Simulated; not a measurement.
Results of a calculation; reference values are marked as such.
All-electron atom: Ac33+ in [Kr] 4d10 4f10.

Level of theory: scalar-relativistic Kohn-Sham, r2SCAN, spin-polarised, spherical densities, finite nucleus; open shells are filled with parallel spins first (spin-orbit coupling, left out, can overturn this in heavy ions); meta-GGA in the generalised Kohn-Sham scheme; Fermi nuclear charge, rms radius 5.6697 fm (a radial shooting solver on a logarithmic mesh with Libxc functionals).

Energy parts (Ry):
total: -50289.6681
kinetic: 58471.4792
electron-nucleus: -122079.2550
Hartree: 14122.9364
exchange-correlation: -804.8288

Orbitals (lengths in bohr, moments of r in powers of bohr; <r^-3> diverges for s and p1/2):
[
 {"orbital": "1s up", "occ.": "1", "eigenvalue (Ry)": "-7954.107", "<r>": "0.01433", "<r^-3>": "-"},
 {"orbital": "1s down", "occ.": "1", "eigenvalue (Ry)": "-7954.108", "<r>": "0.01433", "<r^-3>": "-"},
 {"orbital": "2s up", "occ.": "1", "eigenvalue (Ry)": "-1536.558", "<r>": "0.06018", "<r^-3>": "-"},
 {"orbital": "2s down", "occ.": "1", "eigenvalue (Ry)": "-1536.550", "<r>": "0.06018", "<r^-3>": "-"},
 {"orbital": "2p up", "occ.": "3", "eigenvalue (Ry)": "-1303.715", "<r>": "0.05561", "<r^-3>": "41350"},
 {"orbital": "2p down", "occ.": "3", "eigenvalue (Ry)": "-1303.706", "<r>": "0.05560", "<r^-3>": "41350"},
 {"orbital": "3s up", "occ.": "1", "eigenvalue (Ry)": "-443.3915", "<r>": "0.1549", "<r^-3>": "-"},
 {"orbital": "3s down", "occ.": "1", "eigenvalue (Ry)": "-442.8772", "<r>": "0.1547", "<r^-3>": "-"},
 {"orbital": "3p up", "occ.": "3", "eigenvalue (Ry)": "-377.8397", "<r>": "0.1583", "<r^-3>": "9969"},
 {"orbital": "3p down", "occ.": "3", "eigenvalue (Ry)": "-377.3031", "<r>": "0.1581", "<r^-3>": "9993"},
 {"orbital": "3d up", "occ.": "5", "eigenvalue (Ry)": "-318.0093", "<r>": "0.1438", "<r^-3>": "1138"},
 {"orbital": "3d down", "occ.": "5", "eigenvalue (Ry)": "-317.6009", "<r>": "0.1436", "<r^-3>": "1140"},
 {"orbital": "4s up", "occ.": "1", "eigenvalue (Ry)": "-165.9450", "<r>": "0.3302", "<r^-3>": "-"},
 {"orbital": "4s down", "occ.": "1", "eigenvalue (Ry)": "-165.2346", "<r>": "0.3306", "<r^-3>": "-"},
 {"orbital": "4p up", "occ.": "3", "eigenvalue (Ry)": "-143.7280", "<r>": "0.3506", "<r^-3>": "2756"},
 {"orbital": "4p down", "occ.": "3", "eigenvalue (Ry)": "-143.0690", "<r>": "0.3511", "<r^-3>": "2740"},
 {"orbital": "4d up", "occ.": "5", "eigenvalue (Ry)": "-120.5387", "<r>": "0.3583", "<r^-3>": "294.8"},
 {"orbital": "4d down", "occ.": "5", "eigenvalue (Ry)": "-119.8714", "<r>": "0.3590", "<r^-3>": "292.7"},
 {"orbital": "4f up", "occ.": "7", "eigenvalue (Ry)": "-96.35771", "<r>": "0.3437", "<r^-3>": "68.53"},
 {"orbital": "4f down", "occ.": "3", "eigenvalue (Ry)": "-95.57702", "<r>": "0.3449", "<r^-3>": "68.21"}
]

The highest occupied level is 4f down at -1300.4 eV. For comparison, the ionisation energy in NIST's Atomic Spectra Database is 1310 eV (theoretical). In exact Kohn-Sham theory the highest level is minus the ionisation energy, but local and semilocal functionals leave it too shallow, through self-interaction and a potential that decays too fast; potentials with the right tail come closer. Spin moment in Bohr magnetons: 4. The density falls to 0.001 e/bohr^3 at r = 1.10 bohr. The electron density at the nucleus is 5.299e+06 e/bohr^3 (large components only). The spin density at the nucleus is -47.8 e/bohr^3 (1s 0.1, 2s -9.3, 3s -154.9, 4s 116.3). Summed over all electrons, <r^2> = 4.417 bohr^2, which gives a Langevin (diamagnetic) susceptibility term of -3.5 x 10^-6 cm^3/mol.

Cost: the calculation behind this took 0.16 s of wall time on one thread (processor not recorded).
